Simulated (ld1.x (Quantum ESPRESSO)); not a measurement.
## Debugging a pseudopotential input (Pa, ld1.x (Quantum ESPRESSO) 7.5)

Command:

```bash
ld1.x < Pa.in > Pa.out
```

Input:

```
&input
   title='Pa', zed=91., rel=1, dft='PZ', iswitch=3,
   config='[Rn] 5f2 6d1 7s1.75 7p0',
   nld=4, rlderiv=3.35, eminld=-5.0, emaxld=5.0, deld=0.02
 /
 &inputp
   pseudotype=2, tm=.false., lloc=0,
   nlcc=.false.,
   file_pseudopw='Pa.UPF', file_wfcaegen='ae.wfc', file_wfcncgen='nc.wfc', file_beta='beta', file_chi='chi'
 /
4
8P  2  1   6.00   0.00  3.10  3.10  0.0
6D  3  2   1.00   0.00  2.75  2.75  0.0
5F  4  3   2.00   0.00  1.45  1.45  0.0
6S  1  0   2.00   0.00  2.65  2.65  0.0
 &test
   configts(1)='5f2 6s2 6p6 6d1 7s1.75 7p0'
 /
```

Output:

```
Program LD1 v.7.5

 %%%%%%%%%%%%%%%%%%%%%%%%%%%%%%%%%%%%%%%%%%%%%%%%%%%%%%%%%%%%%%%%%%%%%%%%%%%%%%
     Error in routine ld1_setup (1):
     no all electron for this ps
 %%%%%%%%%%%%%%%%%%%%%%%%%%%%%%%%%%%%%%%%%%%%%%%%%%%%%%%%%%%%%%%%%%%%%%%%%%%%%%

     stopping ...
```

Task: This input was made by a single change from one that runs to its end. What was changed?

Result: The change: label 6P replaced by a shell that config does not hold. The program refuses the input: "ld1_setup: no all electron for this ps".
